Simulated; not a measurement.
Isomers of CH$_{5}$AlOSi, relaxed with PBE0-D4/def2-TZVP; electronic energies, one conformer each and not always the lowest. Functionals use def2-TZVPP; CBS adds triple-zeta CCSD(T) − MP2 to the MP2 limit of def2-TZVPP and def2-QZVPP.

**Question.** Order them by energy at frozen-core CCSD(T)/CBS, lowest first. (An estimate is asked.)
A. `[CH2]1O[SiH2][AlH]1`
B. `[SiH3][Al]1[CH2][O]1`
C. `[AlH2][CH]1O[SiH2]1`
D. `C[SiH]1[O][AlH]1`
E. `O[SiH]1[CH2][AlH]1`
F. `C1[O][AlH][SiH2]1`

**Answer.** D (0.0 kJ/mol), F (107.5 kJ/mol), E (138.0 kJ/mol), A (170.4 kJ/mol), B (204.8 kJ/mol), C (226.0 kJ/mol).

**Question.** How do ωB97M-V, PBE-D4, HF/CBS(def2), B3LYP place them (kJ/mol, against `C[SiH]1[O][AlH]1`)? (An estimate is asked.)

**Answer.** The calculation gave: 
| isomer | ωB97M-V | PBE-D4 | HF/CBS(def2) | B3LYP |
| --- | --- | --- | --- | --- |
| `[SiH3][Al]1[CH2][O]1` | 207.5 | 188.5 | 208.3 | 194.6 |
| `C1[O][AlH][SiH2]1` | 104.7 | 97.6 | 103.0 | 104.1 |
| `O[SiH]1[CH2][AlH]1` | 137.8 | 131.5 | 142.8 | 141.4 |
| `[AlH2][CH]1O[SiH2]1` | 221.5 | 224.1 | 217.7 | 222.5 |
| `[CH2]1O[SiH2][AlH]1` | 166.6 | 162.6 | 157.3 | 165.1 |

B3LYP here is the variant with VWN-RPA as its local correlation; programs differ in this.

Wall times of runs on species here (9 atoms): PBE-D4/def2-TZVPP single point (6 runs), 1.9 to 3.6 s each; PBE0-D4/def2-TZVP vibrational analysis (6 runs), 83 s to 2.7 min each. They ran on 2 threads of various Arm Neoverse and Intel Xeon processors. The hosts were shared, and the program was a development build.
